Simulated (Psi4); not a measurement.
C2H6N, doublet, at a GFN2-xTB geometry.

Here is a job for Psi4.
```
memory 2 GB

molecule {
0 2
C     1.20091201   -0.35409013   -0.26035158
N     0.15514093    0.39416532    0.26496238
C    -1.19676442   -0.02448973   -0.00558254
H     1.05672953   -0.73061468   -1.25611142
H     2.18829747   -0.05352778    0.03476338
H     0.30544302    0.67453837    1.22592736
H    -1.48256189   -0.93781616    0.53384176
H    -1.29621216   -0.21507721   -1.07354631
H    -1.88256807    0.77481933    0.27599336
}

set {
  basis 6-31g*
  reference uhf
}

energy('ccsd(t)')
print_variables()
```

Task: Estimate the coupled-cluster correlation energy (without the perturbative part) that CCSD(T)/6-31G* run with Psi4 returns for this input.

Result: -0.4549 Eh

Task: Give the SCF-reference <S^2> at the level CCSD(T)/6-31G*.

Result: 0.760

Task: Estimate the MP2 correlation energy that CCSD(T)/6-31G* returns for this input.

Result: -0.4166 Eh

Task: What total energy does CCSD(T)/6-31G* give?

Result: -134.0809 Eh

These values belong to the state on which the SCF converged, which isn't shown to be the lowest.

Task: Roughly what does it cost on one core?

Result: around 29 core-seconds (rough).
